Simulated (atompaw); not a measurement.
Building the PAW (atompaw) potential for thorium (PBE, scalar-relativistic).

atompaw 4.2.0.5 was run on this input:

```
Th 90
GGA-PBE scalarrelativistic loggrid 2001 logderivrange -6 5 276
7 7 6 5 0 0
7 0 1.5
7 1 0
6 2 2
5 3 0
0 0 0
c
c
c
c
c
v
v
c
c
c
c
v
v
c
c
c
v
c
v
3
3.00 2.25 2.75 2.45
n
n
y
0.8
n
y
0.05
n
custom polynom gramschmidtortho besselshape
bessel
2.90
3.00
2.50
3.00
3.00
3.00
3.00
1.70
PWSCFOUT
UPFDX 0.0125d0 UPFXMIN -7.d0 UPFZMESH 90.d0
END
```

Command:

```bash
atompaw < Th.input > Th.log
```

Output (summary file):

```
Completed calculations for Th (AE)

 Exchange-correlation type: GGA, Perdew-Burke-Ernzerhof

 Radial integration grid is logarithmic
 r0 =   7.6967525E-05 h =   6.9270773E-03   n =      2001 rmax =   8.0000000E+01

 Scalar relativistic calculation

 AEatom converged in  33 iterations
   nz     =  90.00
   delta  =       1.409972856783E-14

 All Electron Orbital energies:
  n  l      occupancy      energy
  1  0      2.0000000E+00 -8.0897595E+03
  2  0      2.0000000E+00 -1.5002682E+03
  3  0      2.0000000E+00 -3.7617468E+02
  4  0      2.0000000E+00 -9.4743277E+01
  5  0      2.0000000E+00 -2.1032359E+01
  6  0      2.0000000E+00 -3.5845769E+00
  7  0      1.5000000E+00 -5.0461894E-01
  2  1      6.0000000E+00 -1.2548364E+03
  3  1      6.0000000E+00 -3.0768554E+02
  4  1      6.0000000E+00 -7.2362369E+01
  5  1      6.0000000E+00 -1.4218898E+01
  6  1      6.0000000E+00 -1.9265222E+00
  7  1      0.0000000E+00 -2.4156433E-01
  3  2      1.0000000E+01 -2.4643895E+02
  4  2      1.0000000E+01 -4.9210266E+01
  5  2      1.0000000E+01 -6.8930041E+00
  6  2      2.0000000E+00 -4.2422263E-01
  4  3      1.4000000E+01 -2.4423588E+01
  5  3      0.0000000E+00 -4.9054509E-01

 Total energy
   Total                    :   -52895.02407947206666

 ---
 Completed calculations for Th (SC)

 Exchange-correlation type: GGA, Perdew-Burke-Ernzerhof

 Radial integration grid is logarithmic
 r0 =   7.6967525E-05 h =   6.9270773E-03   n =      2001 rmax =   8.0000000E+01

 Scalar relativistic calculation

 SCatom converged in   4 iterations
   nz     =  90.00
   delta  =       1.732092211285E-14

 Valence Electron Orbital energies:
  n  l      occupancy      energy
   6  0      2.0000000E+00 -3.5845769E+00
   7  0      1.5000000E+00 -5.0461894E-01
   6  1      6.0000000E+00 -1.9265222E+00
   7  1      0.0000000E+00 -2.4156432E-01
   6  2      2.0000000E+00 -4.2422263E-01
   5  3      0.0000000E+00 -4.9054509E-01

 Total energy
   Total                    :   -52895.02407943620346
   Valence                  :     -965.43882586174914

 PAW parameters:
       lmax =            3
         rc =    3.0207180299907508
        irc =         1528
   rc_shape =    2.2581563619906526
    rc_vloc =    2.7605782142238633
    rc_core =    2.4538945076279113
   Vloc: truncated form - Vps(r)=A.sin(qr)/r for r<rc
   Projector type: polynomial pseudization + Gram-Schmidt ortho.
   Bessel compensation charge shape zeroed at   2.2582E+00

 Number of basis functions     8
 No.   n  nodes  l      Energy         Cp coeff         Occ
  1    6    5    0   -0.3584577E+01  0.1000000E+01  0.2000000E+01
  2    7    6    0   -0.5046189E+00  0.2809283E+01  0.1500000E+01
  3    6    4    1   -0.1926522E+01  0.1000000E+01  0.6000000E+01
  4    7    5    1   -0.2415643E+00 -0.4895384E+00  0.0000000E+00
  5    6    3    2   -0.4242226E+00  0.1000000E+01  0.2000000E+01
  6  999    4    2    0.8000000E+00 -0.7354757E-01  0.0000000E+00
  7    5    1    3   -0.4905451E+00  0.1000000E+01  0.0000000E+00
  8  999    2    3    0.5000000E-01  0.7792491E+00  0.0000000E+00

 Eigenvalues of overlap operator (in the basis of projectors):
    1        3.02450033E-02
    2        2.08008183E-01
    3        7.45005407E-01
    4        7.61667403E-01
    5        2.94620244E+00
    6        2.76274096E+01
    7        3.49294297E+01
    8        8.47627539E+01

 Orbital leakage outside PAW augmentation regions
   orb  is_core?  %out_of_sphere
   1 0    T           0.00
   2 0    T           0.00
   3 0    T           0.00
   4 0    T           0.00
   5 0    T           0.00
   6 0    F           0.74
   7 0    F          76.51
   2 1    T           0.00
   3 1    T           0.00
   4 1    T          -0.00
   5 1    T           0.00
   6 1    F           4.95
   7 1    F          93.45
   3 2    T          -0.00
   4 2    T          -0.00
   5 2    T           0.00
   6 2    F          43.20
   4 3    T           0.00
   5 3    F           5.44

 Summary of PAW energies
   Total valence energy     :   -965.43883172892947
   Smooth energy            :     71.56612629086068
   One center               :  -1037.00495801979014
   Smooth kinetic           :     17.63388862836138
   Vloc energy              :     30.43654894923921
   Smooth exch-corr         :    -10.35951858467390
   One-center xc            :   -896.36107480253088
```

The run took about 29 s on one core of a shared server CPU.
